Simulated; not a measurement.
Nb4+, 37 electrons, occupied as [Kr] 4d1.

Method: Dirac Kohn-Sham, SOGGA, spin-unpolarised, spherical densities, finite nucleus; open shells fill j = l - 1/2 first; Fermi nuclear charge, rms radius 4.324 fm; computed with a radial shooting solver on a logarithmic mesh with Libxc functionals.

Energy parts (hartree):
total: -3814.64069
kinetic: 3948.73965
electron-nucleus: -9152.01524
Hartree: 1503.71435
exchange-correlation: -115.07944

Orbitals (lengths in bohr, moments of r in powers of bohr; r(max) is where P^2 peaks):
orbital  occ.  eigenvalue (hartree)   r(max)
1s1/2       2             -692.1295  0.02350
2s1/2       2             -98.29074   0.1334
2p1/2       2             -90.36259   0.1039
2p3/2       4             -86.84653   0.1076
3s1/2       2             -17.81990   0.3959
3p1/2       2             -14.83510   0.3833
3p3/2       4             -14.26473   0.3925
3d3/2       4              -8.99043   0.3326
3d5/2       6              -8.88412   0.3353
4s1/2       2              -3.79328    1.025
4p1/2       2              -2.94505    1.093
4p3/2       4              -2.86116    1.116
4d3/2       1              -1.59553    1.347
4d5/2       0              -1.58559    1.356
5s1/2       0              -1.27834    2.449
5p1/2       0              -1.04757    2.744
5p3/2       0              -1.03054    2.789
4f5/2       0              -0.65124    2.656
4f7/2       0              -0.65112    2.657

The highest occupied level is 4d3/2 at -43.417 eV. For comparison, the ionisation energy in NIST's Atomic Spectra Database is 50.573 eV (measured). In exact Kohn-Sham theory the highest level is minus the ionisation energy, but local and semilocal functionals leave it too shallow, through self-interaction and a potential that decays too fast; potentials with the right tail come closer.

Beside tabulated values, note that spin-unpolarised runs miss the spin-polarisation part of the exchange energy of open shells.

Cost: the run behind this took 0.11 s (wall time) on one thread of AMD EPYC 7R43. The host was shared with other jobs.
